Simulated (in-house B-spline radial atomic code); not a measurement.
Whole-atom quantities along the 59-electron series, configuration [Kr] 4d10 4f13. Breit and QED terms are first order and not part of the total energy; the density at the nucleus is averaged over the nuclear charge. Computed with an all-electron radial atomic-structure program (B-spline basis): Dirac-Hartree-Fock, average of the configuration, finite nuclei.

For ions that NIST doesn't list, the configuration is carried over from the isoelectronic series.

```tsv
ion	Z	E/Z² (Eh)	Σ<r²> (bohr²)	n(0)/Z³ (bohr⁻³)	Lamb diamagnetic shielding (ppm)	repulsion over attraction	Breit energy (eV)	vacuum polarisation (eV)	Dirac less non-relativistic energy (Eh)
Sg47+	106	-3.5095	2.8554	14.487	17124.1	0.091036	1661.03	-529.49	-4759.41
Bh48+	107	-3.5292	2.773	15.352	17450.4	0.089788	1721.86	-565.25	-4993.2
Hs49+	108	?	?	?	?	?	?	?	?
Mt50+	109	-3.5693	2.6182	17.195	18128.9	0.087305	1849.57	-644.35	-5492.38
Ds51+	110	-3.5898	2.5454	18.188	18482.3	0.086069	1916.64	-688.14	-5758.85
Rg52+	111	?	?	?	?	?	?	?	?
Cn53+	112	-3.6319	2.4081	20.528	19223.2	0.08359	2057.91	-786.53	-6330.08
Fl55+	114	-3.6754	2.281	23.186	20011	0.081115	2209.2	-900.14	-6954.71
Mc56+	115	-3.6978	2.221	24.731	20425.7	0.079873	2289.02	-964.03	-7289.55
Lv57+	116	?	?	?	?	?	?	?	?
Ts58+	117	-3.7439	2.1074	28.08	21297.5	0.077392	2457.4	-1106.49	-8005.92
Og59+	118	-3.7676	2.0536	29.986	21758	0.076147	2546.41	-1186.55	-8389.97
```

Problem. Fill in the row of Hs49+.

Solution. E/Z² (Eh): -3.5492; Σ<r²> (bohr²): 2.694; n(0)/Z³ (bohr⁻³): 16.311; Lamb diamagnetic shielding (ppm): 17786; repulsion over attraction: 0.088541; Breit energy (eV): 1784.74; vacuum polarisation (eV): -603.79; Dirac less non-relativistic energy (Eh): -5237.87.

Problem. Fill in the row of Rg52+.

Solution. E/Z² (Eh): -3.6107; Σ<r²> (bohr²): 2.4754; n(0)/Z³ (bohr⁻³): 19.344; Lamb diamagnetic shielding (ppm): 18847.6; repulsion over attraction: 0.084827; Breit energy (eV): 1986.11; vacuum polarisation (eV): -735.72; Dirac less non-relativistic energy (Eh): -6038.33.

Problem. Fill in the row of Lv57+.

Solution. E/Z² (Eh): -3.7206; Σ<r²> (bohr²): 2.1632; n(0)/Z³ (bohr⁻³): 26.315; Lamb diamagnetic shielding (ppm): 20853.5; repulsion over attraction: 0.078635; Breit energy (eV): 2371.64; vacuum polarisation (eV): -1032.35; Dirac less non-relativistic energy (Eh): -7639.23.

Problem. With what power of Z does the column «Breit energy (eV)» change over this range?

Solution. A fit of the logarithm of its size against log Z from Z = 106 to 118 has slope 3.98.

Run times: 24 timed runs behind this took 0.05 to 1.4 s of wall time each (median 0.42 s), on one thread (processor not recorded).
